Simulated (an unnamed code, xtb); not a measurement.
**C3H5KZn: which of two structures lies lower**

Structure I: `C/C=[CH]/[Zn][K]`, a singlet. Structure II: a singlet given by its coordinates. Both are isolated molecules in the gas phase, relaxed with PBE0-D3(BJ)/def2-SVP.

I (Å):

| atom | x (Å) | y (Å) | z (Å) |
| --- | --- | --- | --- |
| C | -1.3038 | 0.0441 | 2.6105 |
| C | 0.1879 | -0.0394 | 2.4829 |
| C | 1.0462 | 0.9873 | 2.3726 |
| K | 6.2052 | 0.0642 | 1.9514 |
| Zn | 3.0209 | 0.6964 | 2.2094 |
| H | -1.6482 | 1.0896 | 2.6062 |
| H | -1.8100 | -0.4873 | 1.7851 |
| H | -1.6565 | -0.4295 | 3.5439 |
| H | 0.5787 | -1.0719 | 2.4840 |
| H | 0.5835 | 1.9908 | 2.3788 |

II (Å):

```xyz
10

C    -0.4741   -0.1465    3.1076
C     0.6372    0.6661    3.0346
C     1.1026    1.4516    1.9459
K     0.4593   -2.7616    1.8496
Zn    1.9996   -0.1871    0.7828
H    -1.2768   -0.0611    2.3641
H     1.3199    0.6077    3.8962
H    -0.7354   -0.6295    4.0550
H     1.8533    2.2173    2.1716
H     0.3562    1.7706    1.2040
```

Close contacts (Å): C1–C2 1.38, C1–K4 3.05, C2–C3 1.42, C3–Zn5 2.20, K4–Zn5 3.18, C1–H6 1.10, C1–H8 1.10, C2–H7 1.10, C3–H9 1.10, C3–H10 1.10.

**Question.** Estimate E(II) − E(I) at the level CCSD(T)/def2-SVP + ΔMP2/def2-TZVPP.

**Answer.** Calculated at CCSD(T)/def2-SVP + ΔMP2/def2-TZVPP: E(II) − E(I) = −0.187 eV, so structure II lies lower.

How the difference moves with the method:

| level | geometry | E(II) − E(I) (eV) | departure from the last row (eV) | job, with rough time for the two |
| --- | --- | --- | --- | --- |
| PBE0-D3(BJ)/def2-SVP | PBE0-D3(BJ)/def2-SVP | −0.257 | −0.070 | optimisation, 85 s |
| HF/def2-SVP | PBE0-D3(BJ)/def2-SVP | +0.116 | +0.303 | part of the CCSD(T) run |
| MP2/def2-SVP | PBE0-D3(BJ)/def2-SVP | −0.142 | +0.045 | part of the CCSD(T) run |
| CCSD(T)/def2-SVP | PBE0-D3(BJ)/def2-SVP | −0.093 | +0.094 | single point |
| CCSD(T)/def2-SVP + ΔMP2/def2-TZVPP | PBE0-D3(BJ)/def2-SVP | −0.187 |  | single point, 97 s |

HF/def2-SVP puts the two in the other order. The largest departure from CCSD(T)/def2-SVP + ΔMP2/def2-TZVPP is that of HF/def2-SVP, 0.303 eV. Levels run at GFN2-xTB geometries aren't shown. The last row adds to CCSD(T) the change of the MP2 difference between the two basis sets, here −0.094 eV.

With harmonic frequencies from PBE0-D3(BJ)/def2-SVP (ideal gas, rigid rotor, one conformer each, 298.15 K, 1 atm): on the last row, ΔE + ΔZPE = −0.204 eV. A mode under 50 cm⁻¹ makes harmonic enthalpies and free energies unreliable, so none is given.

The correlated steps freeze 13 core orbitals; the last core shell of K and Zn is correlated, in a basis made for valence electrons. Codes used: unnamed code; the last row on 2 threads of Arm Neoverse V1 on a shared host.

Time and hardware: 14 timed runs behind this (inputs of 10 atoms) took 0.24 s to 3.3 min of wall time each (median 11 s), on 2 threads of Arm Neoverse V1. The machines were shared, and the unnamed code was a development build.
